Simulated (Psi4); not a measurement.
C4H5O3, sextet, at a GFN2-xTB geometry of the parent state (a higher spin typed on purpose: the parent is a radical with a doublet ground state, so this is an excited state).

Psi4 was given this input:
```
memory 2 GB

molecule mol {
0 6
C    -2.150676    0.743504    0.151588
C    -1.059862    0.084257   -0.575047
C    -0.611038   -1.281564    0.062433
O     0.719859   -1.053799    0.455595
C     1.120418    0.184450    0.105027
O     2.200973    0.621093    0.316026
O     0.137886    0.850479   -0.515300
H    -1.923801    1.400522    0.966900
H    -3.167631    0.573783   -0.135743
H    -1.319826   -0.061935   -1.631342
H    -1.209323   -1.534382    0.942044
H    -0.642221   -2.104057   -0.656431
}

set {
  basis 6-31g
  reference uks
}

energy('m06-2x')
print_variables()
```

Task: Give the <S^2> at the level M06-2X/6-31G run with Psi4 1.11.

Result: 8.762

Task: Estimate the dipole moment that M06-2X/6-31G returns for this input.

Result: 3.89 D

Task: Predict the number of basis functions from M06-2X/6-31G.

Result: 73

Task: What is the computed total energy (M06-2X/6-31G)?

Result: -380.1933 Eh

Task: What nuclear repulsion energy does M06-2X/6-31G give?

Result: 310.9080 Eh

These values belong to the state on which the SCF converged, which isn't shown to be the lowest.
